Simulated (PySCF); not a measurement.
A species of formula C8H11N3 has this rotational fingerprint, computed with PBE0/pcSseg-1 in PySCF (dipole) on a GFN2-xTB geometry, gas phase:

* Rotational constants: A = 1405, B = 1109, C = 685.8 MHz
* Dipole components: |μa| = 0.57 D, |μb| = 5.69 D, |μc| = 0.95 D
* Inertial defect: -78.55 u·Å²
* κ: 0.18

Task: Which candidate fits, each taken in the one conformer that was computed?
A. `[CH3:1][CH2:2][CH2:3][n:4]1[cH:5][c:6]([C:7]#[N:8])[c:9]([CH3:10])[n:11]1` with C1–C2–C3–N4 -66°, C2–C3–N4–C5 103°
B. `[CH:1]#[C:2][c:3]1[n:4][n:5]([CH2:6][CH3:7])[n:8][c:9]1[CH2:10][CH3:11]` with N4–N5–C6–C7 86°, N8–C9–C10–C11 106°
C. `[CH3:1][CH2:2][c:3]1[cH:4][n:5][n:6][n:7][c:8]1[CH:9]1[CH2:10][CH2:11]1` with C1–C2–C3–C4 99°, N7–C8–C9–C10 31°

Result: C. It is CCc1cnnnc1C1CC1, an asymmetric top, point group C1. The candidates at the same level (rigid rotor, commonest isotopes):

| SMILES | A (MHz) | B (MHz) | C (MHz) | μa (D) | μb (D) | μc (D) | Δ (u·Å²) | point group | rotor |
| --- | --- | --- | --- | --- | --- | --- | --- | --- | --- |
| CCCn1cc(C#N)c(C)n1 | 2051 | 676.2 | 577.6 | 5.15 | 0.59 | 0.82 | -118.86 | C1 | asymmetric top |
| C#Cc1nn(CC)nc1CC | 1758 | 772.3 | 600.3 | 0.62 | 0.71 | 0.17 | -99.92 | C1 | asymmetric top |
| CCc1cnnnc1C1CC1 | 1405 | 1109 | 685.8 | 0.57 | 5.69 | 0.95 | -78.55 | C1 | asymmetric top |

`C#Cc1nn(CC)nc1CC` has B 30 % too low; `CCCn1cc(C#N)c(C)n1` has A 46 % too high. No structure here is proved a minimum.

Time and hardware: 3 timed runs behind this (PBE0/pcSseg-1 NMR shielding; inputs of 22 atoms) took 82 s to 2.6 min of wall time each, on one thread of Arm Neoverse N1 or Intel Xeon Platinum 8259CL (where recorded). Some hosts were shared with other jobs.
